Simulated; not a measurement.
Te38+, 14 electrons, occupied as [Ne] 3s2 3p2. All-electron calculation, non-relativistic Kohn-Sham, PBE, spin-unpolarised, spherical densities, point nucleus; relativity is left out, which matters for an element this heavy. Program: a radial shooting solver on a logarithmic mesh with Libxc functionals.

Normalised radial functions P(r) = r R(r), r in bohr:

r,2p,3p
0.0009653,0.0031,0.0017
0.001198,0.0048,0.0026
0.001499,0.0075,0.0040
0.00186,0.0114,0.0061
0.002309,0.0174,0.0094
0.002888,0.0268,0.0144
0.003585,0.0406,0.0218
0.004485,0.0621,0.0333
0.005566,0.0930,0.0499
0.006908,0.1383,0.0742
0.008642,0.2070,0.1110
0.01073,0.3022,0.1619
0.01331,0.4357,0.2329
0.01665,0.6261,0.3336
0.02067,0.8708,0.4617
0.02565,1.1825,0.6218
0.03209,1.5741,0.8162
0.03983,1.9988,1.0132
0.04983,2.4425,1.1887
0.06185,2.8021,1.2708
0.07676,3.0048,1.1909
0.09603,2.9592,0.8583
0.1192,2.6281,0.2636
0.1479,2.0589,-0.5401
0.1851,1.3578,-1.3991
0.2297,0.7489,-1.9774
0.285,0.3265,-2.0827
0.3566,0.1013,-1.6729
0.4426,0.0226,-1.0261
0.5537,0.0030,-0.4445
0.6872,0.0002,-0.1353
0.8529,0.0000,-0.0261

2p: eigenvalue -6462.1 eV, 0 radial nodes, <r> = 0.106 bohr, 90 % of the charge inside 0.170 bohr. 3p: eigenvalue -2579.2 eV, 1 radial node at r = 0.129 bohr, <r> = 0.284 bohr, 90 % of the charge inside 0.418 bohr.

Run time: the calculation behind this took 0.07 s on one thread (processor not recorded).
